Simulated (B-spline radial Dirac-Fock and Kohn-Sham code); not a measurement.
Scattering functions of Np²³⁺

System: Np²³⁺, [Xe] 4f14 5d2.

Method: Dirac-Fock orbitals of the configuration average with a finite nucleus. Computed with a B-spline atomic structure program. f₀ is the Fourier transform of the spherical electron density, S the Waller-Hartree incoherent function, and s = sin θ/λ.

```tsv
s (Å⁻¹)	f₀	S
0	70.000	0.000
0.07	69.640	0.306
0.08	69.531	0.399
0.1	69.270	0.618
0.12	68.954	0.882
0.14	68.584	1.188
0.17	67.933	1.718
0.21	66.895	2.543
0.26	65.354	3.727
0.31	63.583	5.030
0.38	60.806	6.973
0.46	57.359	9.252
0.56	52.898	12.077
0.68	47.682	15.353
0.83	41.783	19.207
1.01	35.838	23.342
1.23	30.050	27.588
1.49	24.760	31.803
1.81	20.010	36.361
2.2	16.315	41.289
2.68	13.695	46.429
3.25	11.514	51.043
3.96	9.087	54.984
```

f₀ starts at the number of electrons, 70, and has fallen to half at s ≈ 1.04 Å⁻¹. The sum of ⟨r²⟩ over the electrons is 10.01 bohr².
